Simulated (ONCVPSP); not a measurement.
Building the ONCV potential for Co (Z = 27) (PBE, scalar-relativistic).

The input file (ONCVPSP 4.0.1):

```
# ATOM AND REFERENCE CONFIGURATION
# atsym  z   nc   nv     iexc    psfile
  Co 27.00    3    5        4      upf
#
#   n    l    f
    1    0    2.00
    2    0    2.00
    2    1    6.00
    3    0    2.00
    3    1    6.00
    3    2    7.00
    4    0    1.00
    4    1    1.00
#
# PSEUDOPOTENTIAL AND OPTIMIZATION
# lmax
    3
#
#   l,   rc,      ep,       ncon, nbas, qcut
    0    1.20    0.00    3    6   12.70
    1    1.25    0.00    4    6   12.20
    2    1.20    0.00    4    9   15.20
    3    1.15    0.38    5    8   10.00
#
# LOCAL POTENTIAL
# lloc, lpopt,  rc(5),   dvloc0
    4    5    1.05    0.00
#
# VANDERBILT-KLEINMAN-BYLANDER PROJECTORs
# l, nproj, debl
    0    2    0.50
    1    2    3.50
    2    2    3.00
    3    2    2.90
#
# MODEL CORE CHARGE
# icmod, fcfact, rcfact
    3    4.25    1.75
#
# LOG DERIVATIVE ANALYSIS
# epsh1, epsh2, depsh
   -5.00    5.00    0.04
#
# OUTPUT GRID
# rlmax, drl
    6.00    0.01
#
# TEST CONFIGURATIONS
# ncnf
    4
# nvcnf
#   n    l    f
    5
    3    0    2.00
    3    1    6.00
    3    2    7.00
    4    0    2.00
    4    1    0.00
#
    5
    3    0    2.00
    3    1    6.00
    3    2    7.00
    4    0    1.00
    4    1    0.00
#
    5
    3    0    2.00
    3    1    6.00
    3    2    7.00
    4    0    0.00
    4    1    0.00
#
    5
    3    0    2.00
    3    1    5.00
    3    2    7.00
    4    0    2.00
    4    1    0.00
#
```

Command:

```bash
oncvpsp.x < Co.dat > Co.out
```

The program printed (shortened: citation, most of the input echo, consistency checks and plot data are left out):

```
ONCVPSP  (Optimized Norm-Conservinng Vanderbilt PSeudopotential)
scalar-relativistic version 4.0.1

test_data: must have ncon+3 <= nbas <= ncon+5, l=   1
 for nproj=2
ERROR: test_data found   1 ERROR; stopping
```

The run stopped because the input breaks a rule of the program on the basis size: nbas must lie between ncon + 3 and ncon + 5.

The run took about 0.01 s on one core of a shared server CPU.
